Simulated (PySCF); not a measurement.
Two species compared at the same levels of theory.

First species: GeH3(NHEt), C2H9GeN.
Z-matrix (Å and degrees, PBE0-D3(BJ)/def2-SVP geometry), rows numbered from 1:
```
Ge
H   1  1.5390
H   1  1.5452  2  110.53
H   1  1.5476  2  109.70  3  -118.60
N   1  1.8192  2  106.40  3   120.02
C   5  1.4407  1  125.75  2  -170.70
C   6  1.5225  5  113.69  1   113.90
H   5  1.0118  1  118.61  2     6.46
H   6  1.1086  5  111.07  1  -122.48
H   6  1.1040  5  108.46  1    -7.68
H   7  1.1009  6  110.71  5   -57.97
H   7  1.1017  6  111.46  5  -178.81
H   7  1.1023  6  110.85  5    61.34
```

Second species: cis-Hf(H2O)2Cl4 (singlet state).
SMILES: `[OH2]->[Hf](<-[OH2])([Cl])([Cl])([Cl])[Cl]`

Levels: CAM-B3LYP/def2-SVPD for HOMO energy, LUMO energy, HOMO–LUMO gap and static isotropic polarisability; TDDFT CAM-B3LYP/def2-SVPD for lowest singlet excitation; TDA CAM-B3LYP/def2-SVPD for lowest triplet excitation (Tamm–Dancoff); ΔSCF CAM-B3LYP/def2-SVPD for vertical ionisation energy. Geometries: PBE0-D3(BJ)/def2-SVP. All species are isolated and taken at one optimised geometry (atoms past krypton carry core potentials, spin–orbit coupling is left out). Electronic properties by PySCF.

Values for the first species:

- HOMO energy: -7.77 eV
- LUMO energy: 1.03 eV
- HOMO–LUMO gap: 8.80 eV
- Lowest singlet excitation: 5.58 eV
- Lowest triplet excitation (Tamm–Dancoff): 5.28 eV
- Static isotropic polarisability: 66.5 au
- Vertical ionisation energy: 8.49 eV

Q: Estimate the same properties for the second species, and the change in each.

A: 
```
                                property     first     second  second less first
                             HOMO energy  -7.77 eV  -10.02 eV           -2.25 eV
                             LUMO energy   1.03 eV   -0.63 eV           -1.66 eV
                           HOMO–LUMO gap   8.80 eV    9.39 eV           +0.59 eV
               lowest singlet excitation   5.58 eV    5.98 eV           +0.40 eV
lowest triplet excitation (Tamm–Dancoff)   5.28 eV    5.68 eV           +0.40 eV
         static isotropic polarisability   66.5 au   111.8 au           +45.3 au
              vertical ionisation energy   8.49 eV   10.82 eV           +2.33 eV
```

On the first: No computed singlet falls in the visible range (750 to 380 nm, 1.65 to 3.26 eV); S1 lies 2.32 eV above its blue end. The polarisability is 9.86 Å³ as a volume (1 au = 0.148185 Å³), or 1.11 au for each of the 60 electrons. The calculation is non-relativistic and has no spin–orbit coupling, an omission that weighs most on germanium.

On the second: The 10 singlets span 5.98 to 6.51 eV, and their oscillator strengths add up to 0.07. The vertical singlet–triplet gap S1 − T1 is 0.30 eV (TDDFT singlet less Tamm–Dancoff triplet). Atoms past krypton carry effective core potentials; spin–orbit coupling is left out.

One conformer stands for the species.

Time and hardware: of two timed runs behind this (TDDFT CAM-B3LYP/def2-SVPD; inputs of 11 to 13 atoms), the shorter took 51 s of wall time and the longer 4.9 min, on one thread of Arm Neoverse V1. The hosts were shared, so the times are rough.
